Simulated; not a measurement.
C3H3Br, singlet, geometry from GFN2-xTB.

Here is a job for the program.
Input:
```yaml
crystal:
  periodic: [false, false, false]
  atoms:
    - {symbol: C, position_ang: [-2.64437509, -1.08576653, -0.28164773]}
    - {symbol: C, position_ang: [-1.35252030, -1.03399358, -0.32443348]}
    - {symbol: C, position_ang: [-0.06330987, -0.94794119, -0.35417370]}
    - {symbol: Br, position_ang: [0.86212749, 0.63920726, 0.19930818]}
    - {symbol: H, position_ang: [-3.25027680, -0.79612318, -1.12520588]}
    - {symbol: H, position_ang: [-3.16752026, -1.44284487, 0.59094307]}
    - {symbol: H, position_ang: [0.60456662, -1.72707825, -0.67999389]}
basis:
  gaussian:
    orbitals: def2-SV_P_.json
hamiltonian:
  xc: hf
```
The basis file holds def2-SV(P) in the JSON format of the Basis Set Exchange.

Task: What does this run give for the number of basis functions, total energy?

Result: 
The number of basis functions comes out as 80 and the total energy comes out as -2687.2807 Eh.
